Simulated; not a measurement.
The numbers below are computed, except where a source is named.
Species: the platinum ion Pt4+. Configuration: [Kr] 4d10 4f14 5s2 5p5.5 5d6 6d0.5 (fractional occupations, a model configuration).

Code: a radial shooting solver on a logarithmic mesh with Libxc functionals. Model: Dirac Kohn-Sham, BLYP, spin-unpolarised, spherical densities, finite nucleus; open shells fill j = l - 1/2 first; Fermi nuclear charge, rms radius 5.427 fm.

Energy parts (eV):
total: -501739.23
kinetic: 573741.46
electron-nucleus: -1257152.55
Hartree: 191364.90
exchange-correlation: -9693.04

Orbitals (lengths in bohr, moments of r in powers of bohr; r(max) is where P^2 peaks):
| orbital | occ. | eigenvalue (eV) | <1/r> | <r> | <r^4> | r(max) |
|---|---|---|---|---|---|---|
| 1s1/2 | 2 | -78336.76 | 93.90 | 0.01715 | 4.523e-07 | 0.01062 |
| 2s1/2 | 2 | -13798.86 | 23.03 | 0.07170 | 0.00006621 | 0.06144 |
| 2p1/2 | 2 | -13232.31 | 23.00 | 0.05906 | 0.00003943 | 0.04532 |
| 2p3/2 | 4 | -11502.92 | 18.86 | 0.06749 | 0.00006032 | 0.05258 |
| 3s1/2 | 2 | -3283.900 | 8.456 | 0.1866 | 0.002415 | 0.1729 |
| 3p1/2 | 2 | -3028.596 | 8.373 | 0.1768 | 0.002110 | 0.1614 |
| 3p3/2 | 4 | -2648.449 | 7.295 | 0.1923 | 0.002887 | 0.1762 |
| 3d3/2 | 4 | -2221.649 | 7.193 | 0.1676 | 0.001924 | 0.1374 |
| 3d5/2 | 6 | -2139.696 | 6.946 | 0.1723 | 0.002115 | 0.1415 |
| 4s1/2 | 2 | -749.5056 | 3.574 | 0.4150 | 0.05481 | 0.3903 |
| 4p1/2 | 2 | -641.0243 | 3.465 | 0.4178 | 0.05876 | 0.3888 |
| 4p3/2 | 4 | -550.4356 | 3.090 | 0.4517 | 0.07989 | 0.4194 |
| 4d3/2 | 4 | -372.3601 | 2.885 | 0.4616 | 0.09686 | 0.4129 |
| 4d5/2 | 6 | -355.5099 | 2.798 | 0.4728 | 0.1064 | 0.4224 |
| 5s1/2 | 2 | -156.5380 | 1.448 | 0.9439 | 1.437 | 0.8672 |
| 4f5/2 | 6 | -127.9381 | 2.411 | 0.5109 | 0.2082 | 0.3824 |
| 4f7/2 | 8 | -124.4717 | 2.377 | 0.5181 | 0.2206 | 0.3871 |
| 5p1/2 | 2 | -121.3774 | 1.328 | 1.016 | 2.005 | 0.9165 |
| 5p3/2 | 3.5 | -105.7007 | 1.198 | 1.105 | 2.804 | 0.9939 |
| 5d3/2 | 4 | -57.1716 | 0.9341 | 1.390 | 7.842 | 1.181 |
| 5d5/2 | 2 | -55.3144 | 0.9068 | 1.427 | 8.695 | 1.212 |
| 6d3/2 | 0.5 | -22.5509 | 0.3727 | 3.466 | 255.3 | 3.233 |
| 6d5/2 | 0 | -22.2080 | 0.3672 | 3.521 | 271.5 | 3.294 |

The highest occupied level is 6d3/2 at -22.551 eV. The density falls to 0.001 e/bohr^3 at r = 3.82 bohr. Summed over all electrons, <r^2> = 38.84 bohr^2, which gives a Langevin (diamagnetic) susceptibility term of -30.8 x 10^-6 cm^3/mol. The electron density at the nucleus is 1.975e+06 e/bohr^3.

The calculation behind this took 0.17 s of wall time on one thread (processor not recorded).
